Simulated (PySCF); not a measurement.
Basis-set dependence of population analyses: `[CH3][GeH2][NH2]`

CH7GeN.
Atom-mapped SMILES: `[CH3:1][GeH2:2][NH2:3]` (hydrogens: H4, H5, H6 on C1; H7, H8 on Ge2; H9, H10 on N3)

PBE0 throughout (PySCF), one geometry, spherical d and f functions. Isolated species at its PBE0-D3(BJ)/def2-SVP geometry (one conformer only). The calculation is non-relativistic, for germanium too. Atoms taken as equivalent share a column and are averaged.

Mulliken charges (e):

```json
{"basis": "pcSseg-0", "functions": "57", "C1": "-1.128", "Ge2": "+0.871", "N3": "-0.992", "H4/H5/H6": "+0.258", "H7/H8": "-0.069", "H9/H10": "+0.307"}
{"basis": "6-31G*", "functions": "74", "C1": "-0.654", "Ge2": "+0.244", "N3": "-0.849", "H4/H5/H6": "+0.195", "H7/H8": "0.000", "H9/H10": "+0.337"}
{"basis": "cc-pVDZ", "functions": "90", "C1": "-0.279", "Ge2": "+0.390", "N3": "-0.359", "H4/H5/H6": "+0.067", "H7/H8": "-0.082", "H9/H10": "+0.105"}
{"basis": "def2-SVP", "functions": "95", "C1": "-0.312", "Ge2": "+0.445", "N3": "-0.410", "H4/H5/H6": "+0.074", "H7/H8": "-0.097", "H9/H10": "+0.125"}
{"basis": "aug-cc-pVDZ", "functions": "145", "C1": "+0.357", "Ge2": "+0.557", "N3": "-0.415", "H4/H5/H6": "-0.229", "H7/H8": "+0.134", "H9/H10": "-0.040"}
{"basis": "def2-TZVP", "functions": "152", "C1": "-0.490", "Ge2": "+0.299", "N3": "-0.650", "H4/H5/H6": "+0.143", "H7/H8": "-0.028", "H9/H10": "+0.233"}
{"basis": "cc-pVTZ", "functions": "201", "C1": "-0.401", "Ge2": "+0.459", "N3": "-0.404", "H4/H5/H6": "+0.102", "H7/H8": "-0.107", "H9/H10": "+0.128"}
```

IAO charges (e):

```
      basis  functions      C1     Ge2      N3  H4/H5/H6   H7/H8  H9/H10
   pcSseg-0         57  -0.697  +0.701  -0.760    +0.161  -0.103  +0.240
     6-31G*         74  -0.670  +0.721  -0.789    +0.154  -0.110  +0.249
    cc-pVDZ         90  -0.677  +0.750  -0.787    +0.153  -0.120  +0.248
   def2-SVP         95  -0.667  +0.758  -0.780    +0.150  -0.123  +0.244
aug-cc-pVDZ        145  -0.689  +0.757  -0.823    +0.157  -0.117  +0.259
  def2-TZVP        152  -0.698  +0.777  -0.825    +0.158  -0.122  +0.258
    cc-pVTZ        201  -0.700  +0.775  -0.822    +0.159  -0.122  +0.258
```

Hirshfeld charges (e):

```
      basis  functions      C1     Ge2      N3  H4/H5/H6   H7/H8  H9/H10
   pcSseg-0         57  -0.194  +0.399  -0.336    +0.036  -0.092  +0.103
     6-31G*         74  -0.184  +0.317  -0.324    +0.044  -0.079  +0.108
    cc-pVDZ         90  -0.197  +0.362  -0.321    +0.042  -0.089  +0.104
   def2-SVP         95  -0.200  +0.362  -0.324    +0.043  -0.089  +0.106
aug-cc-pVDZ        145  -0.214  +0.381  -0.335    +0.044  -0.083  +0.101
  def2-TZVP        152  -0.207  +0.372  -0.334    +0.043  -0.084  +0.104
    cc-pVTZ        201  -0.210  +0.377  -0.334    +0.044  -0.087  +0.105
```

ESP-fitted charges (e):

| basis | functions | C1 | Ge2 | N3 | H4/H5/H6 | H7/H8 | H9/H10 |
| --- | --- | --- | --- | --- | --- | --- | --- |
| pcSseg-0 | 57 | -0.794 | +0.965 | -1.150 | +0.192 | -0.203 | +0.405 |
| 6-31G* | 74 | -0.500 | +0.560 | -0.967 | +0.137 | -0.116 | +0.364 |
| cc-pVDZ | 90 | -0.469 | +0.624 | -0.873 | +0.122 | -0.146 | +0.322 |
| def2-SVP | 95 | -0.497 | +0.670 | -0.914 | +0.127 | -0.155 | +0.335 |
| aug-cc-pVDZ | 145 | -0.519 | +0.705 | -0.914 | +0.132 | -0.159 | +0.324 |
| def2-TZVP | 152 | -0.525 | +0.729 | -0.951 | +0.133 | -0.165 | +0.340 |
| cc-pVTZ | 201 | -0.507 | +0.681 | -0.897 | +0.130 | -0.156 | +0.323 |

Some averages cover members that differ in this geometry, most widely: H4/H5/H6, Mulliken in aug-cc-pVDZ -0.284 to -0.200; H7/H8, ESP-fitted in def2-TZVP -0.197 to -0.134; H7/H8, ESP-fitted in aug-cc-pVDZ -0.190 to -0.128; H7/H8, ESP-fitted in cc-pVTZ -0.186 to -0.126 e.

Task: Which scheme is steadiest as the basis changes?

Result: Largest range over the bases for any column: IAO 0.08 e, Hirshfeld 0.08 e, ESP-fitted 0.40 e, Mulliken 1.49 e. IAO and Hirshfeld charges move least and Mulliken charges most, counted in e.

Task: How much do the charges still move between the two largest bases, def2-TZVP and cc-pVTZ?

Result: At most, over all atoms: Mulliken 0.246 e, IAO 0.003 e, Hirshfeld 0.005 e, ESP-fitted 0.054 e.

Task: What do the same runs give for the total energy, the frontier levels and the dipole moment?

Result: 
```json
{"basis": "pcSseg-0", "energy (Eh)": "-2171.0860", "HOMO (eV)": "-6.73", "LUMO (eV)": "1.35", "μ (D)": "1.23"}
{"basis": "6-31G*", "energy (Eh)": "-2173.4035", "HOMO (eV)": "-6.83", "LUMO (eV)": "1.16", "μ (D)": "1.01"}
{"basis": "cc-pVDZ", "energy (Eh)": "-2173.6693", "HOMO (eV)": "-6.90", "LUMO (eV)": "1.33", "μ (D)": "0.88"}
{"basis": "def2-SVP", "energy (Eh)": "-2173.3684", "HOMO (eV)": "-6.94", "LUMO (eV)": "1.28", "μ (D)": "0.93"}
{"basis": "aug-cc-pVDZ", "energy (Eh)": "-2173.6829", "HOMO (eV)": "-7.20", "LUMO (eV)": "-0.18", "μ (D)": "0.83"}
{"basis": "def2-TZVP", "energy (Eh)": "-2173.7426", "HOMO (eV)": "-7.16", "LUMO (eV)": "0.76", "μ (D)": "0.88"}
{"basis": "cc-pVTZ", "energy (Eh)": "-2173.7799", "HOMO (eV)": "-7.13", "LUMO (eV)": "0.78", "μ (D)": "0.85"}
```

The dipole is fixed by the density alone, so its range of 0.40 D shows that the density itself changes with the basis, not only its division among atoms.

Wall-clock times with 10 atoms in the input: PBE0/pcSseg-0 NMR shielding, 3.6 s; PBE0/6-31G* NMR shielding, 5 s; PBE0/def2-SVP NMR shielding, 6 s; PBE0/cc-pVDZ NMR shielding, 6.5 s; PBE0/aug-cc-pVDZ NMR shielding, 11 s; PBE0/def2-TZVP NMR shielding, 11 s; PBE0/cc-pVTZ NMR shielding, 17 s. They ran on one thread of Arm Neoverse V2. The times give a sense of scale, and aren't a controlled comparison. The hosts were shared, so the times are rough.
